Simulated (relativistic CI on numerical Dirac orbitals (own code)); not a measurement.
# Inner-shell lines of Sm41+

Computed by Dirac-Coulomb-Breit CI, KLI orbitals optimised for each configuration, a model potential for QED, valence Slater integrals scaled by 0.85 (own radial code, finite nucleus).

Configuration list (outside the closed core 1s2 2p6 3s2 3p6): 2s2 3d3, 2s 3d3 4p. Levels of other configurations are missing.

The table holds the strongest lines. The upper levels have an inner-shell vacancy. Auger decay, open to those above the ionisation limit, is not computed, and radiative decays to configurations outside the model are missing too. Absolute energies can be off by a few tenths of a per cent, and at this charge the scaling can make term splittings too narrow, so close lines can change order. LS names give the leading component, which can be well under half, for lower levels too. Brackets number the levels in order of energy.

| λ (Å) | Upper | Lower | A (s⁻¹) | gA (s⁻¹) |
| --- | --- | --- | --- | --- |
| 1.51555 | 2s 3d3 4p 4G°_9/2 [29] | 2s2 3d3 2G_7/2 [4] | 3.24e+13 | 3.24e+14 |
| 1.51541 | 2s 3d3 4p 4D°_7/2 [45] | 2s2 3d3 4P_5/2 [7] | 4.17e+13 | 3.34e+14 |
| 1.51517 | 2s 3d3 4p 4G°_11/2 [32] | 2s2 3d3 2G_9/2 [5] | 4.46e+13 | 5.35e+14 |
| 1.51506 | 2s 3d3 4p 4G°_11/2 [56] | 2s2 3d3 4F_9/2 [9] | 4.13e+13 | 4.95e+14 |
| 1.5148 | 2s 3d3 4p 2I°_13/2 [63] | 2s2 3d3 2H_11/2 [12] | 4.45e+13 | 6.23e+14 |
| 1.51443 | 2s 3d3 4p 2G°_9/2 [79] | 2s2 3d3 2F_7/2 [15] | 3.69e+13 | 3.69e+14 |
| 1.51423 | 2s 3d3 4p 2H°_11/2 [125] | 2s2 3d3 2G_9/2 [17] | 4.23e+13 | 5.08e+14 |
| 1.51301 | 2s 3d3 4p 2I°_11/2 [81] | 2s2 3d3 2H_11/2 [12] | 2.65e+13 | 3.18e+14 |
| 1.51276 | 2s 3d3 4p 2G°_9/2 [85] | 2s2 3d3 2H_11/2 [12] | 3.61e+13 | 3.61e+14 |
| 1.51211 | 2s 3d3 4p 4D°_7/2 [130] | 2s2 3d3 2G_9/2 [17] | 4.41e+13 | 3.52e+14 |
| 1.50558 | 2s 3d3 4p 4H°_13/2 [153] | 2s2 3d3 2H_11/2 [12] | 2.53e+13 | 3.55e+14 |
| 1.50543 | 2s 3d3 4p 2G°_9/2 [97] | 2s2 3d3 2G_9/2 [5] | 4.41e+13 | 4.41e+14 |
| 1.50534 | 2s 3d3 4p 4G°_11/2 [99] | 2s2 3d3 2G_9/2 [5] | 3.03e+13 | 3.64e+14 |
| 1.50529 | 2s 3d3 4p 4F°_9/2 [143] | 2s2 3d3 4F_9/2 [9] | 3.94e+13 | 3.94e+14 |
| 1.50516 | 2s 3d3 4p 4G°_11/2 [206] | 2s2 3d3 2G_9/2 [17] | 2.57e+13 | 3.08e+14 |
| 1.50514 | 2s 3d3 4p 4D°_7/2 [145] | 2s2 3d3 4F_9/2 [9] | 5.07e+13 | 4.06e+14 |
| 1.50511 | 2s 3d3 4p 2H°_11/2 [160] | 2s2 3d3 2H_11/2 [12] | 4.74e+13 | 5.69e+14 |
| 1.50495 | 2s 3d3 4p 2F°_7/2 [103] | 2s2 3d3 2G_9/2 [5] | 7.29e+13 | 5.83e+14 |
| 1.50473 | 2s 3d3 4p 2F°_7/2 [186] | 2s2 3d3 2F_7/2 [15] | 5.03e+13 | 4.02e+14 |
| 1.50464 | 2s 3d3 4p 2G°_9/2 [187] | 2s2 3d3 2F_7/2 [15] | 3.02e+13 | 3.02e+14 |
| 1.50463 | 2s 3d3 4p 2G°_9/2 [212] | 2s2 3d3 2G_9/2 [17] | 4.73e+13 | 4.73e+14 |
| 1.5044 | 2s 3d3 4p 2F°_7/2 [213] | 2s2 3d3 2G_9/2 [17] | 5.95e+13 | 4.76e+14 |
| 1.50435 | 2s 3d3 4p 2F°_7/2 [227] | 2s2 3d3 2D_5/2 [19] | 3.69e+13 | 2.96e+14 |
| 1.50412 | 2s 3d3 4p 2H°_9/2 [110] | 2s2 3d3 2G_7/2 [4] | 4.58e+13 | 4.58e+14 |
| 1.50404 | 2s 3d3 4p 2I°_11/2 [114] | 2s2 3d3 2G_9/2 [5] | 4.48e+13 | 5.37e+14 |
| 1.504 | 2s 3d3 4p 2F°_5/2 [209] | 2s2 3d3 2D_3/2 [16] | 6.86e+13 | 4.12e+14 |
| 1.5037 | 2s 3d3 4p 4D°_7/2 [137] | 2s2 3d3 4P_5/2 [7] | 3.94e+13 | 3.15e+14 |
| 1.50363 | 2s 3d3 4p 4D°_7/2 [195] | 2s2 3d3 2F_5/2 [14] | 4.40e+13 | 3.52e+14 |
| 1.5036 | 2s 3d3 4p 2D°_5/2 [222] | 2s2 3d3 2D_3/2 [18] | 5.46e+13 | 3.28e+14 |
| 1.50346 | 2s 3d3 4p 2I°_13/2 [184] | 2s2 3d3 2H_11/2 [12] | 5.61e+13 | 7.85e+14 |
| 1.50343 | 2s 3d3 4p 4G°_11/2 [165] | 2s2 3d3 4F_9/2 [9] | 4.77e+13 | 5.72e+14 |
| 1.5034 | 2s 3d3 4p 2G°_9/2 [198] | 2s2 3d3 2F_7/2 [15] | 4.33e+13 | 4.33e+14 |
| 1.50302 | 2s 3d3 4p 2F°_7/2 [229] | 2s2 3d3 2D_5/2 [19] | 4.20e+13 | 3.36e+14 |
| 1.5029 | 2s 3d3 4p 4G°_11/2 [214] | 2s2 3d3 2G_9/2 [17] | 5.39e+13 | 6.47e+14 |
| 1.5028 | 2s 3d3 4p 2G°_9/2 [215] | 2s2 3d3 2G_9/2 [17] | 3.01e+13 | 3.01e+14 |

Timing: the run behind this needed 0.17 s (wall time) on one thread (processor not recorded).
